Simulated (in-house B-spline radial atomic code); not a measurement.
Radial electron density of Md61+, [Kr] 4d4. Method: Dirac-Kohn-Sham wB97X, spherical fractional occupations, Fermi nucleus of rms radius 5.89206 fm. Calculated with a radial B-spline atomic code at the basis-set limit.

Caution: exact exchange at fractional occupations of open shells leaves self-interaction of up to several eV.

Columns: r (bohr), 4πr²n(r) (electrons per bohr), bar.

```
0.000198     4.47 #
0.000237    5.833 #
0.000284    7.568 ##
0.000341    9.772 ##
0.000408    12.48 ###
0.000489    15.88 ####
0.000586    20.08 ####
0.000702    25.24 ######
0.000841    31.52 #######
 0.00101    39.21 #########
 0.00121    48.26 ###########
 0.00145    58.87 #############
 0.00173     70.8 ################
 0.00208    84.75 ###################
 0.00249    99.62 ######################
 0.00298    115.2 ##########################
 0.00358    130.9 #############################
 0.00428      145 ################################
 0.00513    156.6 ###################################
 0.00615    164.1 ####################################
 0.00737    166.6 #####################################
 0.00883    163.7 ####################################
  0.0106    156.7 ###################################
  0.0127    148.7 #################################
  0.0152      144 ################################
  0.0182    146.7 #################################
  0.0218    158.7 ###################################
  0.0261      177 #######################################
  0.0313    193.6 ###########################################
  0.0375    198.1 ############################################
   0.045    186.4 #########################################
  0.0539    166.5 #####################################
  0.0646    155.1 ##################################
  0.0774    163.5 ####################################
  0.0927    181.1 ########################################
   0.111    180.7 ########################################
   0.133    147.3 #################################
    0.16    99.58 ######################
   0.191    73.56 ################
   0.229    70.56 ################
   0.274    65.16 ##############
   0.329    42.93 ##########
   0.394    18.26 ####
   0.472    4.621 #
   0.566   0.6536 
   0.678  0.04952 
   0.812 0.001671 
   0.973 2.019e-05
```

On this grid the curve has 3 maxima, near 0.00737, 0.0375, 0.0927 bohr.

The 4p3/2 radial function P(r) = rR(r), positive near the nucleus, with its small component Q(r) (sign convention: Q ≈ (P' + κP/r)/2c):

| r (bohr) | P | Q |
| --- | --- | --- |
| 0.000489 | 0.002739 | -0.0005298 |
| 0.000702 | 0.005305 | -0.00102 |
| 0.00101 | 0.01026 | -0.001968 |
| 0.00145 | 0.01965 | -0.003772 |
| 0.00208 | 0.03718 | -0.007165 |
| 0.00298 | 0.06921 | -0.0134 |
| 0.00428 | 0.1267 | -0.02468 |
| 0.00615 | 0.225 | -0.04428 |
| 0.00883 | 0.3815 | -0.07633 |
| 0.0127 | 0.6053 | -0.1247 |
| 0.0182 | 0.8601 | -0.1866 |
| 0.0261 | 1.026 | -0.247 |
| 0.0375 | 0.8563 | -0.2682 |
| 0.0539 | 0.1127 | -0.1998 |
| 0.0774 | -0.9862 | -0.03448 |
| 0.111 | -1.38 | 0.1266 |
| 0.16 | -0.01767 | 0.1312 |
| 0.229 | 1.916 | -0.003593 |
| 0.329 | 1.998 | -0.07554 |
| 0.472 | 0.6972 | -0.03515 |
| 0.678 | 0.07128 | -0.003998 |

The run behind this took 1.7 s (wall time) on one thread (processor not recorded).
